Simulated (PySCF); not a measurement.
C3H8OSi2, SMILES CO[Si@@H]1C=C[SiH2]1. Atoms are numbered in the order given.

```xyz
14

C      2.9660    -0.4407     0.2625
O      1.7485     0.2675     0.2365
Si     0.2266    -0.3909     0.4196
C     -0.7065    -0.9438    -1.1300
C     -1.8230    -0.1684    -1.1353
Si    -1.6263     1.0378     0.3198
H      3.7857     0.2651     0.4706
H      3.1727    -0.9283    -0.7081
H      2.9764    -1.2215     1.0470
H      0.3250    -1.4649     1.4611
H     -0.5167    -1.7216    -1.8823
H     -2.6278    -0.2803    -1.8746
H     -2.7123     1.0123     1.3473
H     -1.4138     2.4589    -0.0872
```

Geometry optimised at B3LYP-D3(BJ)/def2-SVP. The structure was generated by enumeration; whether it is a known compound was not checked. The values are those of a single conformer.

Two levels are set side by side: PBE/pcSseg-1 (PySCF) and HF/pcSseg-1 (PySCF). GIAO shifts against H2O (¹⁷O), TMS (²⁹Si), TMS (¹H), TMS (¹³C) at the same level; non-relativistic, no solvent, atoms listed together averaged. Differences are taken from unrounded values.

| quantity | HF | PBE | PBE minus HF |
|---|---|---|---|
| δ(¹³C) of C1 (ppm) | 52.8 | 60.9 | 8.1 |
| δ(¹⁷O) of O2 (ppm) | -4.8 | 41.9 | 46.8 |
| δ(²⁹Si) of Si3 (ppm) | 0.6 | 5.1 | 4.5 |
| δ(¹³C) of C4 (ppm) | 180.2 | 180.5 | 0.3 |
| δ(¹³C) of C5 (ppm) | 172.7 | 169.1 | -3.6 |
| δ(²⁹Si) of Si6 (ppm) | -36.4 | -39.4 | -3.0 |
| δ(¹H) of H10 (ppm) | 5.11 | 6.03 | 0.92 |
| δ(¹H) of H11 (ppm) | 7.93 | 8.00 | 0.07 |
| δ(¹H) of H12 (ppm) | 7.95 | 7.97 | 0.02 |
| δ(¹H) of H13, H14 (ppm) | 4.56 | 5.17 | 0.61 |

Rough cost on one machine, each run with all the roots and properties that it gave: HF against PBE within a factor of 2.
